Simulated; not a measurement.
A set of 12 reactions (ligand exchange), with CCSD(T)/CBS values in kJ/mol:

```json
{"reaction": "`F[SiH](F)[GeH3]` + `N[SiH](O)O` → `O[SiH](O)N[SiH](F)F` + GeH₄", "ΔE": "-84.0"}
{"reaction": "`[BH2][GaH][O]CC` + `N=C=O` → `BN=C=O` + `CC[O][GaH2]`", "ΔE": "-115.5"}
{"reaction": "`[F][Sn]([F])([F])[SiH3]` + `N=C=O` → `O=C=[N][Sn]([F])([F])[F]` + SiH₄", "ΔE": "22.8"}
{"reaction": "`[SiH3]SS[SiH3]` + `CCBS` → `CCBS[SiH3]` + `[SiH3]SS`", "ΔE": "10.3"}
{"reaction": "`NC(S)[SiH2]Cl` + `SS` → `SS[SiH2]Cl` + `NCS`", "ΔE": "-65.1"}
{"reaction": "`[SiH3]SS[SiH3]` + `C=C=C(N)F` → `C=C=C(F)N[SiH3]` + `[SiH3]SS`", "ΔE": "10.7"}
{"reaction": "`N=C(O)[SiH2][SeH]` + HBr → `[SeH][SiH2]Br` + `N=CO`", "ΔE": "-119.9"}
{"reaction": "`C[SiH2]BBr` + `FCS` → `C[SiH2]SCF` + `BBr`", "ΔE": "-75.6"}
{"reaction": "`[AlH2][SiH2]S` + `OCS` → `OCS[SiH2]S` + `[AlH3]`", "ΔE": "-70.9"}
{"reaction": "`C[Se][Al]([Cl])[Cl]` + `[SiH3][SeH]` → `C[Se][Se][SiH3]` + `[Cl][AlH][Cl]`", "ΔE": "97.9"}
{"reaction": "`C=C[Si](N)(Cl)O[SiH3]` + `OC(O)O` → `OC(O)O[SiH3]` + `C=C[Si](N)(O)Cl`", "ΔE": "22.6"}
{"reaction": "`CC(N)N[SiH3]` + `[NH2][Ge][OH]` → `[NH2][Ge][O][SiH3]` + `CC(N)N`", "ΔE": "-61.7"}
```

Program: an electronic-structure code. Geometries: PBE0-D4/def2-TZVP. ΔE: electronic, gas phase. CCSD(T)/CBS is the MP2 limit (def2-TZVPP, def2-QZVPP) plus CCSD(T) − MP2 in def2-TZVPP, frozen cores. This one scheme is used for every species. Functionals use def2-TZVPP. B3LYP here is the variant with VWN-RPA as its local correlation; programs differ in this. def2 core potentials past Kr. For Br, Ga, Ge, Se, Sn outer-core shells are correlated without core-valence functions, which leaves a few kJ/mol of doubt a bond. Scalar relativity is left out up to krypton. One conformer a species, not always the lowest.

**Question.** Give the mean, mean absolute and largest difference (level minus CCSD(T)/CBS, kJ/mol) for: PBE-D4, r2SCAN-D4, PBE0-D4, B2PLYP, PBE, r2SCAN, B3LYP, MP2/def2-TZVPP, CCSD(T)/def2-TZVPP, HF/def2-QZVPP, MP2/def2-QZVPP, SCS-MP2/def2-QZVPP, HF/CBS(def2), MP2/CBS(def2). (Best estimate.)

**Answer.** The calculation gave: 
```json
{"level": "PBE-D4", "mean": "5.0", "mean absolute": "8.1", "largest": "24.3"}
{"level": "r2SCAN-D4", "mean": "0.1", "mean absolute": "2.7", "largest": "10.7"}
{"level": "PBE0-D4", "mean": "2.8", "mean absolute": "4.6", "largest": "15.6"}
{"level": "B2PLYP", "mean": "-1.4", "mean absolute": "2.3", "largest": "-10.4"}
{"level": "PBE", "mean": "5.4", "mean absolute": "8.6", "largest": "25.2"}
{"level": "r2SCAN", "mean": "0.1", "mean absolute": "2.9", "largest": "11.1"}
{"level": "B3LYP", "mean": "0.5", "mean absolute": "5.1", "largest": "13.5"}
{"level": "MP2/def2-TZVPP", "mean": "-3.4", "mean absolute": "3.8", "largest": "-9.8"}
{"level": "CCSD(T)/def2-TZVPP", "mean": "-0.1", "mean absolute": "2.9", "largest": "-7.5"}
{"level": "HF/def2-QZVPP", "mean": "-7.5", "mean absolute": "11.0", "largest": "-24.3"}
{"level": "MP2/def2-QZVPP", "mean": "-3.5", "mean absolute": "3.8", "largest": "-11.4"}
{"level": "SCS-MP2/def2-QZVPP", "mean": "-3.8", "mean absolute": "3.9", "largest": "-9.3"}
{"level": "HF/CBS(def2)", "mean": "-7.6", "mean absolute": "11.1", "largest": "-24.6"}
{"level": "MP2/CBS(def2)", "mean": "-3.3", "mean absolute": "3.9", "largest": "-12.9"}
```

The largest T1 diagnostic in the set is 0.018, for `N=C=O` (customary mark 0.02).

CCSD(T)/CBS is a level of theory with its own doubt, and the functionals carry their triple-zeta basis error, so these figures describe this set and don't rank the functionals.

Wall times of runs on species here (2 to 15 atoms): PBE-D4/def2-TZVPP single point (45 runs), 0.4 to 7.5 s each on 2 to 4 threads, plus one NVIDIA H100 GPU for 4 of the runs; PBE0-D4/def2-TZVPP single point (45 runs), 0.35 to 6 s each on 2 to 4 threads, plus one NVIDIA H100 GPU for 4 of the runs; MP2/def2-QZVPP single point (34 runs), 4.1 to 43 s each on 2 to 4 threads, plus one NVIDIA H100 GPU for 4 of the runs; CCSD(T)/def2-QZVPP single point (11 runs), 4.9 s to 9.2 min each on 2 to 4 threads, plus one NVIDIA H100 GPU for 2 of the runs; CCSD(T)/def2-TZVPP single point (45 runs), 0.85 s to 18 min each on 2 to 4 threads, plus one NVIDIA H100 GPU for 6 of the runs; PBE0-D4/def2-TZVP vibrational analysis (33 runs), 3.5 s to 4.3 min each on 2 to 4 threads. They ran on various AMD EPYC, Arm Neoverse and Intel Xeon processors (where recorded). Some hosts and some GPUs were shared with other jobs. The program was a development build.
